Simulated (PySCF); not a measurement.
A PySCF script (with the pyscf-properties extension) for the NMR shieldings of SMILES CCNC(=O)[C@@H]1CC[SiH2]1, C6H13NOSi, on a GFN2-xTB geometry:

```python
import basis_set_exchange as bse
import numpy as np
from pyscf import gto, dft
from pyscf.prop import nmr

atoms = """
C    -3.258933   -0.636702    0.563107
C    -2.643073    0.507255   -0.236925
N    -1.281141    0.769300    0.167572
C    -0.211997    0.478250   -0.621223
O    -0.338200    0.111074   -1.773503
C     1.108346    0.603958    0.067623
C     2.316378    0.719530   -0.880919
C     3.198706   -0.438117   -0.367528
Si    1.780009   -1.080353    0.730694
H    -4.268977   -0.834063    0.214782
H    -2.665259   -1.539816    0.442045
H    -3.299743   -0.386691    1.621871
H    -2.599577    0.250740   -1.297784
H    -3.241914    1.416946   -0.115580
H    -1.126136    1.001362    1.135759
H     1.074071    1.398087    0.813339
H     1.983948    0.540440   -1.902834
H     2.805173    1.692110   -0.839163
H     4.066690   -0.079643    0.183724
H     3.563507   -1.092523   -1.155395
H     1.977415   -1.125505    2.181953
H     1.050296   -2.256254    0.265965
"""
names = dict.fromkeys(["C", "N", "O", "Si", "H"], "pcSseg-1")
basis = {el: gto.basis.parse(bse.get_basis(n, elements=[el], fmt="nwchem")) for el, n in names.items()}
mol = gto.M(atom=atoms, basis=basis, charge=0, verbose=0)
mf = dft.RKS(mol, xc="PBE0")
mf.grids.level = 2
mf.grids.alignment = dft.numint.BLKSIZE   # the property module wants whole blocks of grid points
mf.conv_tol = 1e-9
mf.kernel()

calc = nmr.RKS(mf)   # GIAO
C = mf.mo_coeff
Co = C[:, mf.mo_occ > 0]
resp = mf.gen_response(singlet=True, hermi=2)
def vind(x):   # induced exchange potential for any number of trial vectors
    d = np.einsum("pi,xij,qj->xpq", C, 2 * x.reshape(-1, C.shape[1], Co.shape[1]), Co, optimize=True)
    return np.einsum("xpq,pi,qj->xij", resp(d - d.transpose(0, 2, 1)), C, Co, optimize=True).ravel()
mo1, _ = nmr.rhf.solve_mo1(calc, with_cphf=vind)
sigma = calc.kernel(mo1)
for i, s in enumerate(sigma):   # ppm
    print("%2d %-2s %9.2f" % (i, mol.atom_pure_symbol(i), np.trace(s) / 3))
```

Problem. What are the results?

Solution. 
```
 0 C     167.75
 1 C     151.30
 2 N     132.90
 3 C      12.53
 4 O     -44.02
 5 C     152.50
 6 C     164.54
 7 C     180.10
 8 Si    372.99
 9 H      30.67
10 H      30.68
11 H      30.82
12 H      27.15
13 H      29.05
14 H      27.71
15 H      29.28
16 H      28.19
17 H      29.51
18 H      30.20
19 H      30.32
20 H      26.79
21 H      27.02
```

These numbers come from an equivalent density-fitted implementation of the same equations, which agrees with the script to about 0.01 ppm for H and up to a few tenths of a ppm for heavy atoms, so last digits may differ.

Problem. Turn these shieldings into chemical shifts. Referencing at the same level of theory: $^{13}$C (186.93 ppm) and $^{29}$Si (349.16 ppm) and $^{1}$H (31.72 ppm) against TMS; $^{15}$N (267.73 ppm) vs NH3; $^{17}$O (336.08 ppm) vs H2O.

Solution. Averaging equivalent atoms: C 3: 174.4; C 1: 35.6; C 5: 34.4; C 6: 22.4; C 0: 19.2; C 7: 6.8; N 2: 134.8; O 4: 380.1; Si 8: -23.8; H 20: 4.92; H 21: 4.69; H 12: 4.57; H 14: 4.01; H 16: 3.52; H 13: 2.67; H 15: 2.43; H 17: 2.21; H 18: 1.52; H 19: 1.39; H 9/10/11: 0.99 ppm. Unscaled 17O shifts of doubly bonded oxygen tend to come out too high, by tens of ppm or more. Experimental scales use liquid or dissolved standards, which lie at an offset from isolated NH3 (liquid NH3: subtract about 20 ppm) and H2O (liquid H2O: subtract about 36 ppm).

Size and cost of the density-fitted run: 225 basis functions, 54 s wall time on 1 thread of an Arm Neoverse V1, shared host; peak memory 1.1 GiB.
